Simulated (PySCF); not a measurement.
# Electron correlation in Rn⁺ (radon, charge +1)

[Xe] 4f14 5d10 6s2 6p5, 2P determinant. All numbers are calculated (PySCF 2.14, scalar relativity through the core potential, in aug-cc-pVDZ-PP with ECP60MDF (5s4p3d, 32 functions)). Frozen: 5s2 5p6 5d10; 7 electrons correlated.

MP2 pair energies summed by pair of shells (mhartree):

| pair | energy | share (%) |
| --- | --- | --- |
| 6p-6p | -46.60 | 69.2 |
| 6s-6p | -17.73 | 26.3 |
| 6s-6s | -3.06 | 4.5 |

Total MP2 correlation energy: -67.38 mhartree.

Same-spin part -17.52 and opposite-spin part -49.86 mhartree; SCS-MP2 scales them by 1/3 and 6/5 to -65.67 mhartree.

```json
{"level": "CCSD", "correlation energy (mhartree)": "-77.84"}
{"level": "(T)", "correlation energy (mhartree)": "-0.86"}
{"level": "CCSD(T)", "correlation energy (mhartree)": "-78.70"}
```

Diagnostics: T1 = 0.0063, D1 = 0.0138, largest double amplitude 0.033.

Task: Is a single reference adequate?

Result: Yes, within this model without spin-orbit coupling: T1 lies below 0.03 and no double amplitude reaches 0.07.

Time and hardware: of two timed runs behind this, the shorter needed 0.01 s of wall time and the longer 0.35 s, on one thread of Arm Neoverse N1. The hosts were shared with other jobs, which can slow a run. Work shared with other runs, such as the integrals, isn't counted.
